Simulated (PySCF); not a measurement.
## How methods differ on the ionisation energy of Cm⁹³⁺

Cm⁹³⁺ [He] 2s1 (2S) → Cm⁹⁴⁺ 1s2 (1S), as a difference of total energies. Calculation: PySCF 2.14, in an uncontracted even-tempered set (17 s from 87 bohr⁻², ratio 2.2; 8 p from 130 bohr⁻², ratio 2.4; 5 d from 400 bohr⁻², ratio 2.4; 5 f from 600 bohr⁻², ratio 2.4; 4 g from 890 bohr⁻², ratio 2.4); no relativity, point nucleus. Correlated levels: nothing frozen; virtual orbitals above 40 to 60 times the deepest correlated orbital energy dropped. The calculations carry no spin-orbit coupling.

| method | ionisation energy (eV) |
| --- | --- |
| UHF | 30314.9 |
| LDA | 30301.5 |
| PBE | 30322.7 |
| PBE0 | 30320.8 |
| r2SCAN | 30309.2 |
| BP86 | 30322.4 |
| M06-2X | 30323.7 |
| MP2 (all electrons) | 30315.1 |
| SCS-MP2 (all electrons) | 30315.0 |

The gap to the reference is mostly relativistic.

For comparison: 36493 ± 0.9 eV (theoretical estimate listed by NIST; NIST Atomic Spectra Database, ionization energies).
